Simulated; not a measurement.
Problem. These are the eigenvalues of the occupied orbitals of an atom or ion with whole-number occupations (hartree). All-electron calculation, Dirac Kohn-Sham, exchange-only PBE, spin-unpolarised, spherical densities, finite nucleus; Fermi nuclear charge, rms radius of each element as measured or else 0.836 A^(1/3) + 0.57 fm. Program: a radial shooting solver on a logarithmic mesh with Libxc functionals.

| orbital | eigenvalue |
|---|---|
| 1s1/2 | -5774.095 |
| 2s1/2 | -1132.759 |
| 2p1/2 | -1099.349 |
| 2p3/2 | -835.0552 |
| 3s1/2 | -296.6547 |
| 3p1/2 | -280.7991 |
| 3p3/2 | -217.9920 |
| 3d3/2 | -193.1152 |
| 3d5/2 | -181.4473 |
| 4s1/2 | -80.76003 |
| 4p1/2 | -73.23519 |
| 4p3/2 | -55.88826 |
| 4d3/2 | -44.07331 |
| 4d5/2 | -41.07182 |
| 4f5/2 | -25.50605 |
| 4f7/2 | -24.65318 |
| 5s1/2 | -19.06270 |
| 5p1/2 | -15.86274 |
| 5p3/2 | -11.21177 |
| 5d3/2 | -6.53923 |
| 5d5/2 | -5.85998 |
| 6s1/2 | -2.75690 |
| 6p1/2 | -1.76222 |
| 6p3/2 | -1.01676 |
| 5f5/2 | -0.63339 |
| 5f7/2 | -0.52400 |
| 7s1/2 | -0.18341 |
| 6d3/2 | -0.06325 |

Which element is it, and in what charge state? The configuration may be excited. Open shells, if any, fill j = l - 1/2 first.

Solution. Z = 104, rutherfordium, charge 0: Rf in [Rn] 5f14 6d2 7s2. The list shows which subshells hold electrons but not how many an open one holds; the 1s level, -5774.1 hartree, gives Z - s = 107.5 by -(Z - s)^2/2, which with screening and relativity narrows Z to a few neighbours, and the depths of the outer levels then fix element, charge and occupations together.

Timing: the calculation behind this took 0.22 s of wall time on one thread (processor not recorded).
